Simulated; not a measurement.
# One molecule, several partners

HCN beside different partners, each pair relaxed from a docking trial to one local arrangement, named by its closest contact against the van der Waals radii; a more strongly bound one may exist. Pairs that react, share a proton or have a doubtful reference are left out. Counterpoise interaction energies from the frozen fragments; negative means bound. Gas-phase electronic energies, without zero-point energy, by CCSD(T) at an estimated basis limit (MP2 extrapolated from triple and quadruple zeta, plus CCSD(T) − MP2 in triple zeta); the program, def2-TZVPPD and QZVPPD, frozen cores, core potentials past krypton, on PBE0-D4/def2-TZVP structures. Extrapolation: Hartree–Fock as exp(−7.88 √X), correlation as X^−2.97.

```json
{"partner": "SiNH₅ (SMILES [SiH3]N)", "closest contact, atom of HCN first (Å)": "N···H 2.42", "interaction energy (kcal/mol)": "-3.12"}
{"partner": "CH₄O (SMILES CO)", "closest contact, atom of HCN first (Å)": "H···O 1.96", "interaction energy (kcal/mol)": "?"}
{"partner": "OCS", "closest contact, atom of HCN first (Å)": "N···C 3.24", "interaction energy (kcal/mol)": "-1.29"}
{"partner": "HCN", "closest contact, atom of HCN first (Å)": "H···N 2.18", "interaction energy (kcal/mol)": "-4.71"}
{"partner": "CH₃I (SMILES CI)", "closest contact, atom of HCN first (Å)": "N···H 2.54", "interaction energy (kcal/mol)": "-3.09"}
{"partner": "H₂S", "closest contact, atom of HCN first (Å)": "N···H 2.37", "interaction energy (kcal/mol)": "-2.18"}
```

Task: What is the interaction energy with CH₄O (SMILES CO)? (An estimate is asked for; the value comes from the calculation.)

Result: The calculation gives: -5.68 kcal/mol. It counts from the two fragments frozen as in the pair.

Task: Which of these pairs would not bind at these structures without electron correlation? (A judgement: the text doesn't fix the answer.)

Result: The calculation gives: None: Hartree–Fock already binds all of them.

T1 diagnostic: at most 0.019. The filled d shells of I are correlated in sets not built for that, so values that involve them are less sure.

For scale, one of the runs: CCSD(T)/def2-TZVPPD, 261 basis functions, launched by `dft run in.yaml --threads 4 --pin off --events-out ev --progress --plain --max-ram 9574MiB`. Time: 93 s of wall clock on 4 CPU threads of an Arm Neoverse V1; the host was shared. Peak host memory: 6.1 GiB.
